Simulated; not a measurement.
The numbers below are computed, except where a source is named.
Neutral curium, 96 electrons, occupied as [Rn] 5f6.5 6d1.5 7s2 (fractional occupations, a model configuration). Level of theory: scalar-relativistic Kohn-Sham, r2SCAN, spin-unpolarised, spherical densities, finite nucleus; meta-GGA in the generalised Kohn-Sham scheme; Fermi nuclear charge, rms radius 5.8153 fm (a radial shooting solver on a logarithmic mesh with Libxc functionals).

Unscreened Slater integrals over Kohn-Sham orbitals (cm^-1).

integral    value
F0(6d,6d)   66866
F2(6d,6d)   33491
F4(6d,6d)   21671
F0(6d,7s)   57360
G2(6d,7s)   22589
F0(6d,5f)   86253
F2(6d,5f)   25513
F4(6d,5f)   13110
G1(6d,5f)   14164
G3(6d,5f)   10474
G5(6d,5f)  7850.3
F0(6d,6p)   82413
F2(6d,6p)   35628
G1(6d,6p)   37024
G3(6d,6p)   22956
F0(7s,7s)   52314
F0(7s,5f)   66633
G3(7s,5f)  3455.1
F0(7s,6p)   64752
G1(7s,6p)  5812.7
F0(5f,5f)  167010
F2(5f,5f)   82378
F4(5f,5f)   53595
F6(5f,5f)   39279
F0(5f,6p)  133630
F2(5f,6p)   59196
G2(5f,6p)   39197
G4(5f,6p)   28867
F0(6p,6p)  118670
F2(6p,6p)   64733

Derived for the open shells (J is the average intra-shell exchange parameter used in DFT+U). 5f: F4/F2 = 0.651, F6/F2 = 0.477, J = (286 F2 + 195 F4 + 250 F6)/6435 = 6811 cm^-1. 6d: Racah B = F2/49 - 5 F4/441 = 437.8 cm^-1, C = 35 F4/441 = 1720 cm^-1, C/B = 3.93, F4/F2 = 0.647, J = (F2 + F4)/14 = 3940 cm^-1.

Run time: the calculation behind this took 0.25 s (wall time) on one thread of Intel Xeon Platinum 8259CL. The host was shared, so the time is rough.
